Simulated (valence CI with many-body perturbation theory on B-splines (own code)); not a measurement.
The numbers below are computed, except where a source is named.
Basis-set convergence for Ra⁶⁷⁺

Level of theory: configuration interaction combined with many-body perturbation theory (CI+MBPT): three valence electrons over a frozen Dirac-Fock core [Ar], radial functions for each j: 7 s, 7 p, 8 d, 6 f, 4 g, 1 h, with the one-electron correlation potential Σ1, the two-electron term Σ2, the three-electron term Σ3, Breit, model QED; selected CI, second order for the rest, scaled by the run's own slope (own B-spline code, finite nucleus).

No measured spectrum was set against this ion. As an estimate, large intervals hold to a few tenths of a per cent, small ones and those within an open d or f shell to about a per cent. The list stops below the first excitations out of the core. Only levels of the ground parity were solved; by the run's estimate the other parity begins above the list, which can be wrong where configurations are misplaced.

The reference run has the lowest level (3d3/2^3) J=3/2 and an ionisation energy of 7894.96 eV. Its largest variational space holds 4347 state functions.

Levels are named by their leading jj configuration (3d3/2^4 stands for four electrons in 3d with j = 3/2), which in mixed levels can hold well under half, so a name can repeat and another be missing. Letters in brackets count levels of one name in rising energy.

Changed runs:
A. basis 6 s, 6 p, 5 d, 5 f, 1 g
B. basis 5 s, 5 p, 4 d, 4 f

Excitation energies of the reference run in cm⁻¹, and shifts in cm⁻¹:

| Level | Reference | A | B |
| --- | --- | --- | --- |
| (3d3/2^2 3d5/2) J=5/2 [a] | 1264090 | -255 | -451 |
| (3d3/2^2 3d5/2) J=3/2 | 1324430 | -149 | -150 |
| (3d3/2^2 3d5/2) J=9/2 | 1354240 | +85 | +290 |
| (3d3/2^2 3d5/2) J=7/2 | 1364790 | +32 | +154 |
| (3d3/2^2 3d5/2) J=1/2 | 1379000 | -1.6 | +156 |
| (3d3/2^2 3d5/2) J=5/2 [b] | 1629420 | +297 | +703 |
| Ionisation energy (eV) | 7894.96 | -0.07 | -0.11 |

Cost: 3 timed runs behind this took 12 to 14 s of wall time each, on one thread of Arm Neoverse V2. The hosts were shared with other jobs, which can slow a run.
